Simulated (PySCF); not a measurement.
C3F5 (SMILES FC(F)=[C]C(F)(F)F), doublet, geometry from GFN2-xTB.

The PySCF input:
```python
from pyscf import gto, scf, dft

mol = gto.Mole()
mol.atom = '''
    F     2.08823266   -0.84310013    1.48714242
    C     1.34967774   -0.21136558    0.60608940
    F     2.10820213    0.63648515   -0.08184707
    C     0.07347268   -0.39191493    0.43848846
    C    -1.08282283    0.04051778   -0.34952189
    F    -1.28492352    1.36519252   -0.24993221
    F    -2.21267400   -0.55444525    0.03690842
    F    -0.92572232   -0.22895712   -1.65564220
'''
mol.basis = '3-21g'
mol.spin = 1
mol.verbose = 4
mol.build()

mf = dft.UKS(mol)
mf.xc = 'camb3lyp'
mf.kernel()
```

**Question.** What does this run give for the HOMO energy, number of basis functions, nuclear repulsion energy, <S^2>, total energy, dipole moment?

**Answer.** 
| Property | Value |
|---|---|
| HOMO energy | -9.73 eV |
| number of basis functions | 72 |
| nuclear repulsion energy | 388.2899 Eh |
| <S^2> | 0.761 |
| total energy | -609.8850 Eh |
| dipole moment | 1.14 D |

These values belong to the state on which the SCF converged, which isn't shown to be the lowest.
